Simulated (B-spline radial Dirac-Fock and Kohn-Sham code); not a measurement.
# Scattering functions of Lr⁸⁵⁺

System: Lr⁸⁵⁺, [Ne] 3s2 3p6.

Level of theory: Dirac-Fock orbitals of the configuration average with a finite nucleus; a radial atomic solver. f₀ is the Fourier transform of the spherical electron density, S the Waller-Hartree incoherent function, and s = sin θ/λ. The electron scattering factor follows from the Mott-Bethe formula f_e = 0.023934 Å⁻¹·(Z − f₀)/s².

```
s (Å⁻¹)      f₀       S  f_e (Å)
      0  18.000   0.000        –
   0.05  17.997   0.003  813.783
    0.1  17.989   0.013  203.466
   0.15  17.974   0.029   90.445
    0.2  17.955   0.052   50.887
   0.25  17.929   0.081   32.577
    0.3  17.898   0.117   22.631
   0.35  17.861   0.158   16.634
    0.4  17.819   0.206   12.742
   0.45  17.772   0.260   10.073
    0.5  17.719   0.320    8.164
    0.6  17.597   0.456    5.678
    0.7  17.455   0.613    4.178
    0.8  17.294   0.791    3.205
    0.9  17.114   0.987    2.538
      1  16.917   1.198    2.060
    1.1  16.703   1.425    1.707
    1.2  16.474   1.664    1.438
    1.4  15.976   2.173    1.063
    1.6  15.432   2.710    0.819
    1.8  14.854   3.262    0.651
      2  14.253   3.818    0.531
    2.5  12.715   5.173    0.346
      3  11.237   6.417    0.244
    3.5   9.918   7.523    0.182
      4   8.806   8.493    0.141
      5   7.203  10.058    0.092
      6   6.213  11.221    0.064
```

f₀ starts at the number of electrons, 18, and has fallen to half at s ≈ 3.91 Å⁻¹. The sum of ⟨r²⟩ over the electrons is 0.1546 bohr². For an ion f_e diverges as s goes to zero, because of the net charge.

Values without a named source are computed, but for edge energies of neutral atoms, which are taken from tables.
